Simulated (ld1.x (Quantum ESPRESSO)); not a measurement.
## Building the PAW potential for Am (Z = 95) (PBE, scalar-relativistic).

- Element: Am
- Generator: ld1.x (Quantum ESPRESSO) 7.5
- Type: PAW
- Functional: PBE
- Relativity: scalar-relativistic
- Frozen core: [Xe] 4f14 5d10
- Valence charge: 17
- Reference configuration: 5f7 6s2 6p6 6d0 7s0 7p0 (charge +2)
- Partial waves: 6s (bound): rcut 2.05, rcutus 2.60 bohr; 7s (bound, empty): rcut 2.05, rcutus 2.60 bohr; 6p (bound): rcut 2.20, rcutus 2.95 bohr; 7p (bound, empty): rcut 2.20, rcutus 2.95 bohr; 6d (bound, empty): rcut 2.80, rcutus 3.30 bohr; 6d channel at 1.8 Ry: rcut 2.80, rcutus 3.30 bohr; 5f (bound): rcut 1.10, rcutus 1.55 bohr; 5f channel at 0.6 Ry: rcut 1.10, rcutus 1.55 bohr
- Local potential: all-electron potential smoothed inside 1.45 bohr (lloc = -1)
- Core correction: Bessel-smoothed model core inside 1.45 bohr
- Augmentation charge: BESSEL, radius 1.20 bohr

All-electron outer shells of the reference configuration (PBE, scalar-relativistic, ld1.x):

| shell | level (eV) | outermost node (bohr) | outermost maximum (bohr) |
| --- | --- | --- | --- |
| 5p | -246.24 | 0.39 | 0.67 |
| 5d | -124.67 | 0.41 | 0.75 |
| 6s | -64.49 | 0.73 | 1.26 |
| 6p | -36.48 | 0.83 | 1.52 |
| 5f | -16.05 | 0.41 | 0.96 |
| 7s | -14.80 | 1.64 | 3.11 |
| 6d | -13.16 | 1.00 | 2.24 |
| 7p | -9.77 | 2.07 | 4.04 |

Results:

| Item | Value |
| --- | --- |
| Ghost test | ghost state, extra bound levels that the all-electron valence spectrum of the same l lacks: s at -135.9 eV (p not tested); a true bound ghost makes a file unfit for plane-wave use (spherical-Bessel basis up to 400 Ry, 20 bohr box) |
| Configuration tests | test run stopped at test 7 of 7 (negative rho), 1 before it not solved; not counted: 5f6 6s2 6p6 6d0 7s0 7p0 (solver errors, printed error -1658 eV) |
| Lowest eigenvalue of the overlap operator | -0.35 (p channel); it is negative, so in a basis up to 400 Ry S is not positive definite and the file is unfit for use |

Note: ghost state, extra bound levels that the all-electron valence spectrum of the same l lacks: s at -135.9 eV (p not tested). A true bound ghost makes a file unfit for plane-wave use. Its overlap operator is not positive definite in a basis up to 400 Ry (lowest eigenvalue p -0.35), so the file is unfit for use: the generalised eigenproblem breaks down once the basis is large enough, and its test numbers describe a broken file.

Generation and tests took about 3.9 s on one core of a shared server CPU.
